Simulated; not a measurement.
Coupled-cluster diagnostics for the cluster W₂Cl⁺.

Geometry of the singlet (PBE0-D4/def2-TZVP):

Cartesian coordinates in Å:
```
W -0.744 0.235 0.516
W -0.662 -0.173 -1.530
Cl 1.407 -0.062 1.014
```

In the def2 sets W takes a core potential; there is no spin–orbit coupling. Correlated methods freeze 5 core orbitals; core or outer-core shells of W are correlated, in sets that lack core-valence functions. The structure comes from a short search, and lower isomers may exist.

Geometry of the charge 1 triplet (PBE0-D4/def2-TZVP):

```xyz
3

W    -0.3921    0.3168    0.7858
W    -0.5821   -1.6542   -0.1846
Cl    0.9742    1.3374   -0.6012
```

Geometry of the charge 1 quintet (PBE0-D4/def2-TZVP):

```
atom   x (Å)   y (Å)   z (Å)
  W1  -0.562  -0.043  -0.747
  W2   0.907   1.549  -0.134
 Cl3  -0.346  -1.507   0.881
```

(1) Estimate the CCSD(T) correlation energy, the shares of MP2 and (T), T1 and the reference's ⟨S²⟩ for: charge 1, singlet, own geometry in def2-TZVPP; charge 1, triplet, own geometry in def2-TZVPP; charge 1, quintet, own geometry in def2-TZVPP; and the rough time on 4 threads of Arm Neoverse V1 on a shared host.

Answers

(1) 
| state | basis | correlation (eV) | MP2 share (%) | (T) share (%) | T1 | ⟨S²⟩ (pure) | wall time | remarks |
| --- | --- | --- | --- | --- | --- | --- | --- | --- |
| charge 1, singlet, own geometry | def2-TZVPP | -31.682 | 102.5 | 6.8 | 0.114 | 0.00 (0.00) | 30 s | flagged by the program, large T1, restricted SCF unstable |
| charge 1, triplet, own geometry | def2-TZVPP | -27.656 | 92.1 | 6.0 | 0.078 | 4.35 (2.00) | 61 s | large T1, spin-contaminated |
| charge 1, quintet, own geometry | def2-TZVPP | -27.672 | 92.5 | 6.0 | 0.078 | 7.37 (6.00) | 66 s | large T1, spin-contaminated |
Customary marks for T1 are 0.02 (closed shells), 0.045 (open shells) and about 0.05 (3d metals). T1 exceeds 0.02 in 3 of 3 rows and 0.045 in 3; the higher it lies, the less the single-reference result can be trusted.
